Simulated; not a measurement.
# Relative stability

The two ends of one reaction step of CH3BClF, closed shell (PBE0-D4/def2-TZVP).

A:

```csv
atom,x (Å),y (Å),z (Å)
B1,0.5014,-0.1959,0.6249
F2,1.0340,-1.3797,0.8598
C3,-0.4221,0.0623,-0.5963
H4,-0.4764,-0.7972,-1.2655
Cl5,0.8842,1.0750,1.7822
H6,-0.0879,0.9385,-1.1579
H7,-1.4332,0.2969,-0.2473
```

B:

| atom | x (Å) | y (Å) | z (Å) |
| --- | --- | --- | --- |
| B1 | 0.3065 | 0.8724 | 0.6084 |
| F2 | 0.5795 | -2.1794 | -0.1964 |
| C3 | -0.5784 | 0.5060 | -0.3904 |
| H4 | 0.2378 | -1.3005 | -0.2253 |
| Cl5 | 1.3928 | 1.2644 | 1.8137 |
| H6 | -0.3446 | 0.6447 | -1.4411 |
| H7 | -1.5935 | 0.1924 | -0.1689 |

Computed with an electronic-structure code (basis: def2-TZVPP); correlated methods freeze the cores. B3LYP uses VWN-RPA correlation.

Problem. Which structure is lower at CCSD(T), and by how much? (Judge from chemistry; the value comes from the calculation.)

Solution. The calculation gives: A, by 340.8 kJ/mol (electronic energy, against the other). By their contacts, A is CH₃BClF ([CH3][B]([F])[Cl]) and B is a complex of CH₂BCl ([CH2][B][Cl]) + HF.

All methods give the same order:

```
      method  E(B) − E(A) (kJ/mol)
       SPW92                 341.3
      PBE-D4                 324.4
     BLYP-D4                 316.2
   r2SCAN-D4                 342.9
      B97M-V                 345.0
     PBE0-D4                 341.8
    B3LYP-D4                 332.3
  r2SCAN0-D4                 352.8
    BHLYP-D4                 353.3
CAM-B3LYP-D4                 346.0
     wB97X-V                 352.4
     wB97M-V                 343.0
      B2PLYP                 338.1
    PBE-QIDH                 353.3
  RPA on PBE                 336.3
          HF                 367.5
         MP2                 342.1
        CCSD                 346.2
     CCSD(T)                 340.8
```

No T1 diagnostic of these runs exceeds 0.012.

Labels in which every atom is bracketed show which atoms are joined, not bond orders.

For scale, one of the runs: CCSD(T)/def2-TZVPP, 177 basis functions, launched by `dft run in.yaml --threads 2 --pin off --events-out ev --progress --plain --max-ram 4352MiB`. Hardware: 2 CPU threads of an Intel Xeon Platinum 8259CL, shared host. Wall time 36 s; peak host memory 1.7 GiB.
